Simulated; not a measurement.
The numbers below are computed, except where a source is named.
Species: Th IV. Configuration: [Rn] 5f1. Level of theory: Dirac Kohn-Sham, PW91, spin-unpolarised, spherical densities, finite nucleus; open shells fill j = l - 1/2 first; Fermi nuclear charge, rms radius 5.7848 fm (a radial shooting solver on a logarithmic mesh with Libxc functionals).

X-ray form factor f0, the Fourier transform of the density (f0(0) = 87):

| sin(theta)/lambda (1/angstrom) | f0 (electrons) |
|---|---|
| 0.05 | 86.056 |
| 0.1 | 83.439 |
| 0.15 | 79.688 |
| 0.2 | 75.421 |
| 0.25 | 71.132 |
| 0.3 | 67.102 |
| 0.4 | 60.097 |
| 0.5 | 54.238 |
| 0.6 | 49.150 |
| 0.8 | 40.784 |
| 1 | 34.421 |
| 1.25 | 28.285 |
| 1.5 | 23.464 |
| 2 | 17.167 |

The calculation behind this took 0.17 s of wall time on one thread (processor not recorded).
